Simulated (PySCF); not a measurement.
## NMR parameters of SnEt(NHEt)3

SnEt(NHEt)3, C8H23N3Sn, point group C1.

Geometry:
| atom | x (Å) | y (Å) | z (Å) |
| --- | --- | --- | --- |
| Sn1 | 0.382 | 0.210 | 0.414 |
| C2 | 0.182 | 0.178 | 2.565 |
| C3 | -1.266 | 0.002 | 2.999 |
| H4 | 0.608 | 1.117 | 2.952 |
| H5 | 0.820 | -0.640 | 2.936 |
| H6 | -1.365 | -0.011 | 4.097 |
| H7 | -1.905 | 0.818 | 2.625 |
| H8 | -1.691 | -0.942 | 2.622 |
| N9 | 2.329 | -0.108 | -0.089 |
| C10 | 2.767 | 0.149 | -1.448 |
| C11 | 2.984 | 1.617 | -1.789 |
| H12 | 3.006 | 0.215 | 0.597 |
| H13 | 3.697 | -0.419 | -1.644 |
| H14 | 2.013 | -0.279 | -2.132 |
| H15 | 2.049 | 2.181 | -1.638 |
| H16 | 3.310 | 1.748 | -2.834 |
| H17 | 3.758 | 2.060 | -1.140 |
| N18 | -0.413 | 1.908 | -0.403 |
| C19 | -1.501 | 1.865 | -1.353 |
| C20 | -2.892 | 1.727 | -0.743 |
| H21 | -0.473 | 2.707 | 0.223 |
| H22 | -1.479 | 2.773 | -1.986 |
| H23 | -1.321 | 1.022 | -2.041 |
| H24 | -2.979 | 0.794 | -0.159 |
| H25 | -3.679 | 1.716 | -1.516 |
| H26 | -3.107 | 2.562 | -0.057 |
| N27 | -0.541 | -1.233 | -0.688 |
| C28 | -0.074 | -2.601 | -0.651 |
| C29 | -0.520 | -3.408 | 0.563 |
| H30 | -1.555 | -1.170 | -0.720 |
| H31 | -0.396 | -3.125 | -1.571 |
| H32 | 1.029 | -2.583 | -0.690 |
| H33 | -0.140 | -2.960 | 1.496 |
| H34 | -0.159 | -4.449 | 0.517 |
| H35 | -1.621 | -3.437 | 0.634 |

GIAO calculations in PySCF on the PBE0-D3(BJ)/def2-SVP structure: isolated species, scalar relativity only through the core potential, equivalent atoms averaged; basis pcSseg-1 (def2-TZVP on Sn).

(1) Give the isotropic shieldings (ppm) with B3LYP, PBE0.

(2) And the chemical shifts, against references computed in the same way?

(3) Which part of the shielding of N9/N18/N27 depends on the functional?

Answers

(1) 
| atoms | environment | B3LYP | PBE0 |
| --- | --- | --- | --- |
| N9/N18/N27 | nitrogen bonded to C, Sn, H | 212.0 | 220.4 |
| C10/C19/C28 | carbon bonded to C, N, 2 H | 135.7 | 142.6 |
| C11/C20/C29 | carbon bonded to C, 3 H | 152.1 | 158.0 |
| C2 | carbon bonded to C, Sn, 2 H | 166.9 | 174.0 |
| C3 | carbon bonded to C, 3 H | 168.1 | 174.0 |
| H13/H14/H22/H23/H31/H32 | hydrogen on a carbon bonded to C, N | 28.36 | 28.27 |
| H6/H7/H8 | hydrogen on a carbon bonded to C | 30.12 | 30.03 |
| H15/H16/H17/H24/H25/H26/H33/H34/H35 | hydrogen on a carbon bonded to C | 30.32 | 30.23 |
| H4/H5 | hydrogen on a carbon bonded to C, Sn | 30.62 | 30.53 |
| H12/H21/H30 | hydrogen on a nitrogen bonded to C, Sn | 31.66 | 31.58 |
| HOMO–LUMO gap (eV) | – | 5.74 | 6.27 |

(2) 
| atoms | nucleus, reference | B3LYP | PBE0 |
| --- | --- | --- | --- |
| N9/N18/N27 | 15N, NH3 | 51.5 | 45.3 |
| C10/C19/C28 | 13C, TMS | 43.5 | 41.8 |
| C11/C20/C29 | 13C, TMS | 27.2 | 26.4 |
| C2 | 13C, TMS | 12.3 | 10.4 |
| C3 | 13C, TMS | 11.1 | 10.4 |
| H13/H14/H22/H23/H31/H32 | 1H, TMS | 3.03 | 2.99 |
| H6/H7/H8 | 1H, TMS | 1.26 | 1.23 |
| H15/H16/H17/H24/H25/H26/H33/H34/H35 | 1H, TMS | 1.06 | 1.04 |
| H4/H5 | 1H, TMS | 0.77 | 0.73 |
| H12/H21/H30 | 1H, TMS | -0.28 | -0.31 |

(3) Diamagnetic: B3LYP 328, PBE0 328 ppm; paramagnetic: B3LYP -116, PBE0 -108 ppm. The diamagnetic part, set mainly by inner electrons, hardly moves; the paramagnetic part goes with low-lying magnetically allowed excitations and carries the spread.

Sn is described by an effective core potential, so it has no shielding of its own here; spin–orbit effects on the atoms bonded to it, which can be large, are absent, and the values of these neighbours are rough. The averaged N atoms aren't alike in the static structure (σ from 204 to 225 ppm); the average presumes fast exchange among these sites. Experimental scales use liquid or dissolved standards, which lie at an offset from isolated NH3 (liquid NH3: subtract about 20 ppm).

Wall times with 35 atoms in the input: B3LYP/pcSseg-1 Sn:def2-TZVP NMR shielding, 74 s; PBE0/pcSseg-1 Sn:def2-TZVP NMR shielding, 91 s. They ran on 2 threads of Intel Xeon 6975P-C. This isn't a like-for-like benchmark. The hosts were shared, so the times are rough.
